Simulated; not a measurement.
Task: Coulomb parameter of the 5d shell of neutral tungsten in the model configuration [Xe] 4f14 5d2 6s2 6p2, as a second difference U = [E(n + 0.5) + E(n - 0.5) - 2 E(n)] / (0.5)^2 with all orbitals relaxed. "Bare": the charge of the atom changes with n. "Screened": the 6p shell takes up the change at fixed total charge, which measures U(5d,5d) + U(6p,6p) - 2 U(5d,6p). Method: scalar-relativistic Kohn-Sham, SCAN, spin-unpolarised, spherical densities, finite nucleus; meta-GGA in the generalised Kohn-Sham scheme; Fermi nuclear charge, rms radius 5.3658 fm; computed with a radial shooting solver on a logarithmic mesh with Libxc functionals. Estimate both.

Result: U(bare) = 8.602 eV, U(screened by 6p) = 1.894 eV, against the Slater integral F0(5d,5d) = 13.482 eV with frozen orbitals. The step up makes a negative ion, whose loosely bound charge lowers the bare value.

Timing: 5 timed runs behind this took 0.22 to 0.27 s of wall time each (median 0.26 s), on one thread (processor not recorded).
